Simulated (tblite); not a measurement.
Species: C₇H₁₀P₂S.
Geometry (GFN2-xTB, Å), atoms numbered from 1 in this order:
```
atom  x, y, z in Å
C1     2.968   -0.267   -0.014
P2     1.588    0.894    0.301
S3     1.702    1.846    1.981
C4     0.045   -0.030    0.065
C5    -0.050   -1.344    0.502
C6    -1.249   -2.026    0.393
C7    -2.356   -1.391   -0.146
C8    -2.274   -0.071   -0.551
C9    -1.082    0.633   -0.428
P10   -0.926    2.365   -0.980
H11    3.874    0.332   -0.112
H12    2.801   -0.845   -0.921
H13    3.087   -0.928    0.845
H14    1.638    1.679   -0.858
H15    0.819   -1.832    0.922
H16   -1.320   -3.050    0.726
H17   -3.291   -1.922   -0.241
H18   -3.143    0.426   -0.961
H19   -0.567    2.862    0.273
H20   -2.269    2.680   -0.800
```

Calculated harmonic vibrations of the isolated species, GFN2-xTB (tblite), most abundant isotopes, no scaling. Errors from tens to a few hundred cm⁻¹ against measured bands are possible. Modes of hydrogen on phosphorus can be 10 to 20 % off. One conformer, not necessarily the lowest.

Harmonic wavenumbers (cm⁻¹): 50.9, 74.1, 130.7, 147.1, 168.2, 180.7, 191.3, 224.7, 245.7, 321.1, 355.0, 394.6, 450.7, 459.1, 634.3, 650.0, 681.8, 723.1, 740.5, 753.9, 772.8, 803.5, 821.8, 853.6, 874.3, 882.9, 909.8, 928.0, 939.4, 1016.2, 1090.0, 1108.7, 1144.9, 1158.0, 1180.8, 1235.2, 1301.7, 1316.1, 1405.4, 1410.2, 1422.6, 1430.1, 1562.4, 1573.6, 2198.5, 2278.9, 2342.0, 2983.8, 2988.7, 3006.1, 3064.0, 3066.8, 3085.5, 3096.6.

A = 1153, B = 689.6, C = 516.3 MHz; mass 187.998 u (most abundant isotopes); point group C1, symmetry number 1.

**Question.** What is the zero-point energy?

**Answer.** Half the sum of the wavenumbers: 31415 cm⁻¹ = 375.81 kJ/mol.

**Question.** Give the ideal-gas entropy at 500 K and 1 bar in the rigid-rotor, harmonic-oscillator model (classical rotation).

**Answer.** Translation 184.91, rotation 136.31, vibration 243.83: S = 565.0 J/(mol K).

**Question.** And Cp and H(500 K) − H(0)?

**Answer.** Cp = 272.92 J/(mol K), of which vibrations give 239.67 (their classical limit is 54 R = 449.0); H(500 K) − H(0) = 80.07 kJ/mol without the zero-point energy, 63.44 from vibrations.

**Question.** Which modes carry the vibrational entropy at 500 K?

**Answer.** 50.9 cm⁻¹: 24.29; 74.1 cm⁻¹: 21.18; 130.7 cm⁻¹: 16.49; 147.1 cm⁻¹: 15.52; 168.2 cm⁻¹: 14.43; 180.7 cm⁻¹: 13.84 J/(mol K); the other 48 give 138.06 together.

**Question.** Blend soft modes into free rotors: weight 1/[1 + (100 cm⁻¹/ν̃)⁴] for the oscillator and the rest for a rotor with moment μB/(μ + B), μ = h/(8π²ν), B = 10⁻⁴⁴ kg m². What vibrational entropy results?

**Answer.** 230.32 J/(mol K) in place of 243.83, which changes −T·S at 500 K by +6.75 kJ/mol.

**Question.** How do the functions run with temperature in this model?

**Answer.** 
| T (K) | S (J/(mol K)) | Cp (J/(mol K)) | H − H(0) (kJ/mol) | G − H(0) (kJ/mol) | ln q(vib) |
| --- | --- | --- | --- | --- | --- |
| 50 | 256.6 | 56.0 | 2.07 | -10.76 | 0.45 |
| 100 | 305.6 | 87.8 | 5.70 | -24.86 | 1.70 |
| 298.15 | 446.4 | 187.8 | 33.00 | -100.09 | 7.81 |
| 373.15 | 492.5 | 223.4 | 48.45 | -135.31 | 10.15 |
| 750 | 689.3 | 338.6 | 157.22 | -359.74 | 21.43 |
| 1000 | 792.7 | 379.4 | 247.34 | -545.36 | 28.19 |

q(vib) and H(0) count from the zero-point level.

**Question.** What must be added to the electronic energy to get the Gibbs energy at 500 K and 1 bar?

**Answer.** ZPE + [H(500 K) − H(0)] − T·S = 375.81 + 80.07 − 282.52 = 173.36 kJ/mol.

Hindered rotation and anharmonicity are outside this model. Other conformers, if any are populated, would add a mixing term that is left out. The structure is chiral; the term R ln 2 for an equal mix with its mirror image is left out.

Timing: the GFN2-xTB harmonic vibrations run behind this (20 atoms in its input) needed 1.2 s on one thread of Arm Neoverse V1. The host was shared with other jobs, which can slow a run.
